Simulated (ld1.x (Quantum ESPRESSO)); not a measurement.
# Configuration tests for thorium (Th) (TM)

ld1.x (Quantum ESPRESSO) 7.5 input, shortened:

```
&input
   title='Th', zed=90., rel=1, dft='PZ', iswitch=3,
   config='[Rn] 5f0 6d2 7s2 7p0'
 /
 &inputp
   pseudotype=2, tm=.true., lloc=0,
   nlcc=.true., rcore=1.30
 /
4
7P  2  1   0.00   0.00  4.00  4.00  0.0
6D  3  2   2.00   0.00  3.75  3.75  0.0
5F  4  3   0.00   0.00  2.10  2.10  0.0
7S  1  0   2.00   0.00  3.60  3.60  0.0
 &test
   configts(1)='5f0 6d2 7s2 7p0'
 /
```

Energies are relative to the spin-unpolarised reference configuration 5f0 6d2 7s2 7p0; without spin polarisation the order of configurations can differ from experiment. Spin-polarised rows fill each open shell by Hund’s rule, majority spin first.

```tsv
valence configuration	charge	ΔE all-electron (eV)	error AE − PS (meV)
5f0 6d2 7s1 7p0	+1	7.094	-8.0
5f0 6d2 7s0 7p0	+2	19.575	-52
5f0 6d1 7s0 7p0	+3	38.604	-260
5f0 6d1 7s2 7p1	0	2.312	-54
5f0 6d2 7s1 7p1	0	3.328	-5.5
5f0 6d2.5 7s1.5 7p0	0	0.706	-9.2
5f0 6d3 7s0 7p0	+1	8.093	-53
5f0 6d2 7s2 7p0 (spin-polarised)	0	-0.354	-3.5
5f0 6d2 7s1 7p0 (spin-polarised)	+1	6.192	+0.5
```

Levels in the configuration 5f0 6d1 7s0 7p0:

```csv
level,all-electron (eV),pseudo (eV)
6d,-23.079,-23.440
```

The run behind this took 3.2 s of wall time on one thread (processor not recorded).
